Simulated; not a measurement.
## Relative stability

Two relaxed structures of C2H3OSi (charge -1), singlet (PBE0-D4/def2-TZVPD; forces vanish, vibrations not checked).

A:

```
atom    x (Å)    y (Å)    z (Å)
  C1  -0.6521   0.6976   0.8426
  C2   0.2074   0.0790   0.0258
  O3   1.0334  -0.9441   0.2980
 Si4   1.2432  -0.3989  -1.4378
  H5  -0.7646   0.3963   1.8842
  H6  -1.2615   1.5156   0.4763
  H7   0.1942  -1.3455  -2.0892
```

B:

```xyz
7
angstrom
C -0.5656 0.7603 0.9506
C 0.1098 0.1469 0.1513
O 1.9547 -2.0367 -0.4921
Si 1.1720 -0.8266 -1.0794
H -1.1550 1.2915 1.6609
H 1.9782 0.3095 -1.6883
H 0.1365 -1.1087 -2.1561
```

Program: an electronic-structure code. Basis: def2-TZVPPD. Cores are frozen in the correlated methods. B3LYP uses VWN-RPA correlation.

(1) Which structure is lower at CCSD(T), and by how much? (An estimate is asked for; the value comes from the calculation.)

The T1 diagnostic stays at or below 0.019.

## Answers

(1) Computed: B, by 25.79 kcal/mol (electronic energy, against the other). By their contacts, A is C₂H₃OSi ([CH2][C]1[O][SiH]1), total charge -1 and B is C₂H₃OSi ([CH][C][SiH2][O]), total charge -1.

All methods give the same order:

```tsv
method	E(B) − E(A) (kcal/mol)
PBE-D4	-14.11
r2SCAN-D4	-19.81
PBE0-D4	-15.68
B3LYP-D4	-22.25
wB97M-V	-21.37
HF	-31.36
MP2	-30.17
CCSD	-26.66
CCSD(T)	-25.79
```

Labels in which every atom is bracketed show which atoms are joined, not bond orders.

For scale, one of the runs: CCSD(T)/def2-TZVPPD, 213 basis functions, launched by `dft run in.yaml --threads 2 --pin off --events-out ev --progress --plain --max-ram 4352MiB`. Hardware: 2 CPU threads of an Arm Neoverse V1, shared host. Wall time 86 s; peak host memory 3 GiB.
